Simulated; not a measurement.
Reaction (formal exchange of groups at the Si–N bond): `C=CN(C)[SiH2]Cl` + `C[S][GeH2][Cl]` → `Cl[SiH2][S][GeH2][Cl]` + `C=CN(C)C`

Gas-phase electronic energies from the program, PBE0-D4/def2-TZVP geometries. CBS: MP2 limit from def2 TZ/QZ plus the TZ coupled-cluster correction, frozen cores. DFT in def2-TZVPP. B3LYP here is the variant with VWN-RPA as its local correlation; programs differ in this. For Ge outer-core shells are correlated without core-valence functions, which leaves a few kJ/mol of doubt a bond. Scalar relativity is left out up to krypton. Each species was taken in one conformer, which may not be the lowest.

```csv
level,ΔE (kJ/mol),difference from CCSD(T)/CBS
PBE-D4,3.1,-9.1
ωB97X-V,9.2,-3.0
ωB97M-V,10.3,-1.9
PBE,4.8,-7.4
r2SCAN,7.4,-4.8
B3LYP,13.2,1.0
MP2/def2-TZVPP,11.4,-0.8
CCSD/def2-TZVPP,13.7,1.5
CCSD(T)/def2-TZVPP,12.5,0.3
MP2/CBS(def2),11.0,-1.2
CCSD(T)/CBS,12.2,0
```

Largest T1 diagnostic among the species: 0.011.

The D4 term adds −3.0 kJ/mol with B3LYP and −1.5 kJ/mol with PBE0; it sums over pairs of atoms, weighted by their polarisabilities, and B3LYP, whose exchange is more repulsive, gets the larger term. In def2-TZVPP, CCSD(T) changes the Hartree–Fock value by −3.7 kJ/mol (the triples alone add −1.2 kJ/mol) and MP2 changes it by −4.9 kJ/mol.

CCSD(T)/CBS has its own doubt, a few kJ/mol and more with outer-core shells, so smaller differences from it don't rank the levels.

Wall-clock times of runs on species here (9 to 14 atoms): PBE-D4/def2-TZVPP single point (4 runs), 2.8 to 14 s each on 2 to 4 threads, plus one NVIDIA H100 GPU for one of the runs; PBE0-D4/def2-TZVP vibrational analysis (3 runs), 2 to 3.2 min each on 2 to 4 threads, plus one NVIDIA H100 GPU for one of the runs. They ran on AMD EPYC 7R13 or Arm Neoverse V1 (where recorded). Some hosts and some GPUs were shared, and the program was a development build.
